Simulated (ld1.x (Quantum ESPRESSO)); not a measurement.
# BP86 RRKJ dataset for radon, scalar-relativistic all-electron reference.

* Element: Rn (Z = 86)
* Generator: ld1.x (Quantum ESPRESSO) 7.5
* Type: norm-conserving RRKJ (Kleinman–Bylander form)
* Functional: BP86
* Relativity: scalar-relativistic
* Frozen core: [Xe] 4f14 5d10
* Valence charge: 8
* Reference configuration: 6s2 6p6
* Partial waves: 6s (bound): rc 1.55 bohr; 6p (bound): rc 2.20 bohr
* Local potential: all-electron potential smoothed inside 2.10 bohr (lloc = -2)
* Core correction: none
* rho0: 0.02

All-electron outer shells of the reference configuration (BP86, scalar-relativistic, ld1.x):

```json
{"shell": "5p", "level (eV)": "-127.89", "outermost node (bohr)": "0.45", "outermost maximum (bohr)": "0.81"}
{"shell": "5d", "level (eV)": "-46.36", "outermost node (bohr)": "0.48", "outermost maximum (bohr)": "0.94"}
{"shell": "6s", "level (eV)": "-22.02", "outermost node (bohr)": "0.90", "outermost maximum (bohr)": "1.64"}
{"shell": "6p", "level (eV)": "-7.83", "outermost node (bohr)": "1.04", "outermost maximum (bohr)": "2.06"}
```

(1) Is a potential produced?

## Answers

(1) No. ld1.x (Quantum ESPRESSO) 7.5 stopped with "compute_phi: phi has nodes before r_c": the RRKJ expansion in Bessel functions gave a pseudo-wave with a node inside its radius. Before that it printed "This function has    1 nodes for 0 < r <    2.216".

Run time: the calculation behind this lasted 0.1 s of wall time on one thread (processor not recorded).
